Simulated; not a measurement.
The numbers below are computed, except where a source is named.
All-electron atom: the polonium ion Po42+ in [Kr] 4d6.

Code: a radial shooting solver on a logarithmic mesh with Libxc functionals. Model: Dirac Kohn-Sham, relativistic LDA (MacDonald-Vosko exchange, VWN5 correlation), spin-unpolarised, spherical densities, finite nucleus; open shells fill j = l - 1/2 first; Fermi nuclear charge, rms radius 5.5628 fm.

Energy parts (hartree):
| part | energy |
|---|---|
| total | -21059.9806 |
| kinetic | 24798.6238 |
| electron-nucleus | -50366.0040 |
| Hartree | 4775.3373 |
| exchange-correlation | -267.9377 |

Orbitals (lengths in bohr, moments of r in powers of bohr; r(max) is where P^2 peaks):
orbital	occ.	eigenvalue (hartree)	r(max)
1s1/2	2	-3463.842	0.009533
2s1/2	2	-683.0835	0.05575
2p1/2	2	-660.0135	0.04059
2p3/2	4	-571.0532	0.04851
3s1/2	2	-217.7575	0.1562
3p1/2	2	-207.3817	0.1452
3p3/2	4	-186.9628	0.1609
3d3/2	4	-170.0857	0.1244
3d5/2	6	-165.7313	0.1286
4s1/2	2	-96.09340	0.3359
4p1/2	2	-91.52484	0.3308
4p3/2	4	-85.17394	0.3568
4d3/2	4	-77.88560	0.3399
4d5/2	2	-76.55629	0.3471

The highest occupied level is 4d5/2 at -2083.2 eV. For comparison, the ionisation energy in NIST's Atomic Spectra Database is 2115 eV (theoretical). In exact Kohn-Sham theory the highest level is minus the ionisation energy; the functional's error, spin-orbit coupling or QED terms that a run lacks, the filling of open shells and the uncertainty of a tabulated value can all part the two. Summed over all electrons, <r^2> = 2.562 bohr^2, which gives a Langevin (diamagnetic) susceptibility term of -2.03 x 10^-6 cm^3/mol. The density falls to 0.001 e/bohr^3 at r = 0.98 bohr.

Beside tabulated values, note that spin-unpolarised runs miss the spin-polarisation part of the exchange energy of open shells.

The calculation behind this took 0.1 s (wall time) on one thread (processor not recorded).
